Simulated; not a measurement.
A geometry optimisation was started from the structure below. Ge2Se3, start arrangement: trapezoid, atoms in the order Se-Se-Ge-Se-Ge.

```xyz
5

Se    -2.3823    -0.8290     0.0000
Se    -1.1911     1.2435     0.0000
Ge     0.0000    -0.8290     0.0000
Se     1.1911     1.2435     0.0000
Ge     2.3823    -0.8290     0.0000
```
Charge 0, spin multiplicity 1.

Question: What does the optimisation end at, by B3LYP (VWN5)-D3(BJ)/def2-TZVP, restricted as run?

Answer: After 21 energy evaluations the energy has fallen by 457.4 kJ/mol and the atoms rearrange to a network that is three-dimensional, 6 bonds (1 Ge with 2 neighbours, 1 Ge with 3 neighbours, 2 Se with 2 neighbours, 1 Se with 3 neighbours), SMILES [Ge]1[Se][Ge]2=[Se@@]1[Se]2. Against the start: No longer counted as bonds: Se2–Se4 (2.38 → 3.76 Å), Ge3–Ge5 (2.38 → 3.35 Å). Newly counted as bonds: Se1–Ge5 (4.76 → 2.60 Å). The end point (C1): minimum.

Final geometry:
Bonds (Å): Se1–Se2 2.381, Se1–Ge3 2.629, Se1–Ge5 2.600, Se2–Ge3 2.448, Ge3–Se4 2.568, Se4–Ge5 2.312; angles (°): Se2–Se1–Ge3 58.3, Se2–Se1–Ge5 105.5, Ge3–Se1–Ge5 79.5, Se1–Se2–Ge3 65.9, Se1–Ge3–Se2 55.8, Se1–Ge3–Se4 90.4, Se2–Ge3–Se4 96.9, Ge3–Se4–Ge5 86.4, Se1–Ge5–Se4 97.1.

The run left the plane of its flat start without a push: numerical noise or an electronic solution of lower symmetry broke it. The multiplicity was held at 1; other spin states were not compared, and one may lie lower. Bonds are judged by distance (1.2 times the sum of covalent radii, 1.32 for bridging hydrogen, 1.5 where pieces are held stiffly; atoms across a flat four-ring of two O, N, S or halogen bridges, and doubly bridged s-block atoms, are not joined).
